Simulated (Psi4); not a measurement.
Input for Psi4:
```
memory 2 GB

molecule mol {
1 2
C    -0.005518    0.032082    0.612324
C    -0.017105    0.044938   -0.611300
H     0.052121   -0.213586   -1.666241
H     0.083618   -0.248535    1.660100
}

set {
  basis def2-svpd
  reference uhf
  freeze_core true
}

energy('mp2')
print_variables()
```

### Question
What does this run give for the number of basis functions, nuclear repulsion energy, MP2 correlation energy, SCF-reference <S^2>?

### Answer

- number of basis functions = 56
- nuclear repulsion energy = 24.3309 Eh
- MP2 correlation energy = -0.2106 Eh
- SCF-reference <S^2> = 0.756

These values belong to the state on which the SCF converged, which isn't shown to be the lowest.
